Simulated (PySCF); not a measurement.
# Electron correlation in Sb(3+) (antimony, charge +3)

[Kr] 4d10 5s2, closed-shell 1S. Computed with PySCF 2.14 in ANO-R2 (7s6p4d2f1g, 68 functions), with the spin-free X2C one-electron Hamiltonian (Gaussian nucleus). Frozen: [Ar] 3d10; 20 electrons correlated.

```csv
level,correlation energy (mhartree)
CCSD,-636.15
(T),-13.82
CCSD(T),-649.97
```

Diagnostics: T1 = 0.0052, D1 = 0.0193, largest double amplitude 0.074.

Cost of the coupled-cluster step: 5.2 s of wall time on 1 thread of Neoverse-N1 (shared host), for 20 correlated electrons.

Iterations:

```
CC2 = 0
CCSD nocc = 10, nmo = 54
frozen orbitals [0, 1, 2, 3, 4, 5, 6, 7, 8, 9, 10, 11, 12, 13]
max_cycle = 100
direct = 0
conv_tol = 1e-08
conv_tol_normt = 1e-06
diis_space = 8
diis_start_cycle = 0
Init t2, MP2 energy = -6476.91074603917  E_corr(MP2) -0.669410526751073
Init E_corr(CCSD) = -0.669410526751338
cycle = 1  E_corr(CCSD) = -0.624696178181228  dE = 0.0447143486  norm(t1,t2) = 0.0310408
cycle = 2  E_corr(CCSD) = -0.636672077952003  dE = -0.0119758998  norm(t1,t2) = 0.00948969
cycle = 3  E_corr(CCSD) = -0.635567445318839  dE = 0.00110463263  norm(t1,t2) = 0.00262601
cycle = 4  E_corr(CCSD) = -0.636136147616426  dE = -0.000568702298  norm(t1,t2) = 0.000852095
cycle = 5  E_corr(CCSD) = -0.636153056241399  dE = -1.6908625e-05  norm(t1,t2) = 8.06219e-05
cycle = 6  E_corr(CCSD) = -0.636144011513752  dE = 9.04472765e-06  norm(t1,t2) = 1.74597e-05
cycle = 7  E_corr(CCSD) = -0.636144994931676  dE = -9.83417924e-07  norm(t1,t2) = 2.17513e-06
cycle = 8  E_corr(CCSD) = -0.636145174808477  dE = -1.79876801e-07  norm(t1,t2) = 1.6507e-07
cycle = 9  E_corr(CCSD) = -0.636145169291412  dE = 5.51706492e-09  norm(t1,t2) = 2.96908e-08
CCSD converged
E(CCSD) = -6476.877480681714  E_corr = -0.6361451692914122
CCSD(T) correction = -0.0138151845398459
```

This basis was not built for core-valence correlation, so the inner-shell part is incomplete.
